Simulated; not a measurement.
Results of a calculation; reference values are marked as such.
Rn+, 85 electrons, occupied as [Hg] 6p5. Code: a radial shooting solver on a logarithmic mesh with Libxc functionals. Model: scalar-relativistic Kohn-Sham, PBE, spin-unpolarised, spherical densities, finite nucleus; Fermi nuclear charge, rms radius 5.6915 fm.

X-ray form factor f0, the Fourier transform of the density (f0(0) = 85):

sin(theta)/lambda (1/angstrom)  f0 (electrons)
0.05                                    83.843
0.1                                     80.770
0.15                                    76.663
0.2                                     72.324
0.25                                    68.185
0.3                                     64.373
0.4                                     57.610
0.5                                     51.724
0.6                                     46.612
0.8                                     38.481
1                                       32.334
1.25                                    26.275
1.5                                     21.628
2                                       16.058

Run time: the calculation behind this took 0.11 s of wall time on one thread (processor not recorded).
